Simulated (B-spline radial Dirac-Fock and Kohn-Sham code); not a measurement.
Characteristic X-ray lines: Ac³⁸⁺

System: Ac³⁸⁺, configuration [Kr] 4d10 4f5.

The run's input, task.json:

```json
{"items": [{
  "Z": 89,
  "q": 38,
  "cfg": [[1, 0, 2], [2, 0, 2], [2, 1, 6], [3, 0, 2], [3, 1, 6], [3, 2, 10], [4, 0, 2], [4, 1, 6], [4, 2, 10], [4, 3, 5]],
  "A": 227,
  "rrms": 5.6697,
  "do": ["binding"]
}]}
```

Run with: `python xray_run.py task.json out`

Calculated with a radial finite-basis atomic code, using ΔSCF Dirac-Fock with Breit, self-energy and vacuum polarisation, finite nucleus, configuration average. A line energy is the difference of two single-hole energies; the list is a selection of electric-dipole transitions between resolved j subshells. No correlation.

```tsv
line	energy (keV)	wavelength (Å)
K-N3	106.010	0.11696
K-N2	105.793	0.11719
K-M3	102.867	0.12053
K-M2	102.118	0.12141
K-L3	90.888	0.13641
K-L2	87.675	0.14141
L1-N3	19.104	0.64899
L1-N2	18.887	0.65644
L2-N4	18.584	0.66715
L2-N1	17.963	0.69023
L1-M3	15.961	0.77681
L2-M4	15.734	0.78799
L3-N5	15.414	0.80435
L3-N4	15.372	0.80657
L1-M2	15.212	0.81502
L3-N1	14.750	0.84056
L2-M1	14.099	0.87939
L3-M5	12.674	0.97826
L3-M4	12.522	0.99015
L3-M1	10.887	1.1389
M3-N5	3.4352	3.6092
M5-N3	2.4484	5.0639
M4-N2	2.3838	5.2011
```
